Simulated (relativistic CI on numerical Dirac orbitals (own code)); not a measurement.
## Sensitivity of the levels of Bh XC to α and to the nuclear radius

Method of calculation: Dirac-Coulomb-Breit CI, separate exchange-only KLI orbitals for each configuration, derivatives by finite differences, unscaled Slater integrals, QED left out (own radial code, finite nucleus).

CI space (outside the closed core [Ne]): 3s²3p⁶, 3s²3p⁵3d, 3s3p⁶3d, 3s²3p⁵4s, 3p⁶3d², 3p⁵3d³, 3p⁵3d²4s. Double excitations out of closed p, d and f shells are left out; levels of such configurations are missing from the list, as are those of other unlisted configurations, and high levels can miss mixing partners.

With x = (α/α₀)² − 1 an excitation energy changes as ω = ω₀ + qx; K = 2q/ω₀ is the relative enhancement. Terms are leading LS components, so labels can repeat. The field-shift factor is F = δν/δ⟨r²⟩ for the transition from the lowest level.

Lowest level 3s²3p⁶ ¹S0.

| Level | ω₀ (cm⁻¹) | q (cm⁻¹) | K | F (GHz/fm²) |
| --- | --- | --- | --- | --- |
| 3s²3p⁵3d ³P°0 | 3159940 | 405200 | 0.256 | 491 |
| 3s²3p⁵3d ³P°1 | 3323923 | 410100 | 0.247 | 499 |
| 3s²3p⁵3d ³F°3 | 3333677 | 373600 | 0.224 | 494 |
| 3s²3p⁵3d ³D°2 | 3399406 | 395700 | 0.233 | 499 |
| 3s²3p⁵3d ³F°4 | 6696038 | 3.997e+06 | 1.19 | 1170 |
| 3s²3p⁵3d ¹D°2 | 6777284 | 4.019e+06 | 1.19 | 1170 |
| 3s²3p⁵3d ³D°3 | 6915969 | 4.022e+06 | 1.16 | 1180 |
| 3s²3p⁵3d ¹P°1 | 7295146 | 4.061e+06 | 1.11 | 1160 |
| 3s²3p⁵3d ³F°2 | 21480008 | 3.049e+07 | 2.84 | -39100 |
| 3s²3p⁵3d ³D°1 | 21988257 | 3.066e+07 | 2.79 | -39200 |
| 3s3p⁶3d ³D1 | 24869951 | 3.144e+07 | 2.53 | -212000 |
| 3s3p⁶3d ³D2 | 24970328 | 3.147e+07 | 2.52 | -213000 |
| 3s²3p⁵3d ³P°2 | 24973546 | 3.418e+07 | 2.74 | -38500 |

At this charge energies of transitions that change n are usually good to better than 1 %, and those within a shell (Δn = 0) to a few per cent.
